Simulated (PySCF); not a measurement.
Job file and geometry (Å, from GFN2-xTB) of an NMR shielding run on SMILES P(CC=C)(C)C1CCC1, C8H15P, GIAO PBE0/pcSseg-1 NMR shielding, non-relativistic, gas phase in PySCF; density fitting, a coarse starting grid and PySCF grid level 2 are the driver's defaults:

```
$ OMP_NUM_THREADS=1 python probes_run.py task.json out

{"job": {"kind": "nmr", "xc": "PBE0", "basis": "pcSseg-1"}, "charge": 0, "multiplicity": 1}
C     -3.861082    -0.264495    -0.156646
C     -2.824420    -0.795874     0.466598
C     -1.538036    -0.091759     0.709541
P     -0.162579    -0.876646    -0.296034
C     -0.646375    -0.215495    -1.955055
C      1.145313     0.381199     0.121904
C      1.803962     0.213401     1.504128
C      3.186114     0.277239     0.839944
C      2.519654     0.159997    -0.537725
H     -3.844441     0.750099    -0.521009
H     -4.771361    -0.814910    -0.322056
H     -2.866759    -1.818432     0.818918
H     -1.244440    -0.190903     1.758735
H     -1.613946     0.969330     0.456447
H      0.132621    -0.455810    -2.676170
H     -0.795073     0.863352    -1.924293
H     -1.570649    -0.700202    -2.265133
H      0.761860     1.392986    -0.041411
H      1.585613     0.990914     2.234157
H      1.595293    -0.759131     1.949488
H      3.684602     1.233139     0.990321
H      3.874709    -0.522851     1.102988
H      2.817037     0.900244    -1.278334
H      2.620649    -0.834216    -0.971746
```

Task: What does the program print?

Result: 
```
coarse grid: 19616 points
cycle   1  E = -654.4909639680  dE =  9.482e-01  |g| = 4.874e-01  |ddm| = 4.392e+00
cycle   2  E = -654.4800225707  dE =  1.094e-02  |g| = 5.407e-01  |ddm| = 9.155e-01
cycle   3  E = -654.5555196777  dE = -7.550e-02  |g| = 4.839e-02  |ddm| = 5.024e-01
cycle   4  E = -654.5559543995  dE = -4.347e-04  |g| = 2.452e-02  |ddm| = 9.182e-02
cycle   5  E = -654.5560980497  dE = -1.437e-04  |g| = 8.026e-03  |ddm| = 3.274e-02
cycle   6  E = -654.5561133724  dE = -1.532e-05  |g| = 2.649e-03  |ddm| = 9.648e-03
cycle   7  E = -654.5561150052  dE = -1.633e-06  |g| = 5.413e-04  |ddm| = 2.628e-03
final grid: 182176 points
cycle   8  E = -654.6137773925  dE = -6.103e-05  |g| = 1.043e-02  |ddm| = 4.698e-02
cycle   9  E = -654.6137662944  dE =  1.110e-05  |g| = 1.250e-02  |ddm| = 1.989e-02
cycle  10  E = -654.6138057107  dE = -3.942e-05  |g| = 7.422e-04  |ddm| = 1.132e-02
cycle  11  E = -654.6138058331  dE = -1.225e-07  |g| = 2.800e-04  |ddm| = 1.243e-03
cycle  12  E = -654.6138058523  dE = -1.910e-08  |g| = 8.810e-05  |ddm| = 3.695e-04
cycle  13  E = -654.6138058541  dE = -1.876e-09  |g| = 2.715e-05  |ddm| = 1.241e-04
cycle  14  E = -654.6138058543  dE = -1.698e-10  |g| = 8.008e-06  |ddm| = 2.883e-05
converged SCF energy = -654.6138058543

GIAO shielding tensors (ppm)
atom      isotropic    diamagn.    paramagn.     s11        s22        s33       span
  0 C       65.529     253.040    -187.512    -46.612     86.703    156.495    203.107
  1 C       42.876     256.578    -213.702    -76.992     46.540    159.080    236.071
  2 C      143.348     254.637    -111.289    119.252    151.283    159.509     40.257
  3 P      366.551     969.315    -602.764    304.137    371.541    423.975    119.838
  4 C      173.533     255.781     -82.248    157.288    171.048    192.262     34.974
  5 C      147.643     251.520    -103.877    136.718    144.439    161.772     25.054
  6 C      161.409     248.719     -87.310    148.559    152.767    182.903     34.344
  7 C      167.004     255.058     -88.054    155.557    164.182    181.273     25.716
  8 C      161.378     249.747     -88.369    149.054    152.094    182.987     33.933
  9 H       26.432      31.955      -5.523     22.515     25.526     31.255      8.739
 10 H       26.501      27.130      -0.629     23.316     25.365     30.821      7.505
 11 H       25.642      30.711      -5.069     22.942     25.055     28.929      5.987
 12 H       29.078      34.089      -5.011     24.453     29.654     33.129      8.676
 13 H       30.083      35.977      -5.894     25.911     30.525     33.815      7.904
 14 H       30.637      32.505      -1.869     25.938     28.710     37.262     11.324
 15 H       31.406      34.341      -2.935     27.976     28.869     37.374      9.398
 16 H       30.492      32.527      -2.035     25.583     28.674     37.220     11.637
 17 H       29.683      35.630      -5.947     26.742     30.871     31.436      4.693
 18 H       29.536      31.574      -2.038     25.629     27.690     35.289      9.660
 19 H       29.759      32.166      -2.406     26.088     29.712     33.478      7.390
 20 H       29.468      30.265      -0.797     26.284     26.657     35.463      9.179
 21 H       29.623      29.551       0.072     25.838     26.459     36.572     10.735
 22 H       29.533      31.141      -1.608     25.658     27.452     35.490      9.832
 23 H       29.757      31.918      -2.161     26.135     29.494     33.643      7.508
```

Size and cost of the density-fitted run: 235 basis functions, 50 s wall time on 1 thread of an Arm Neoverse V1, shared host; peak memory 1.1 GiB.
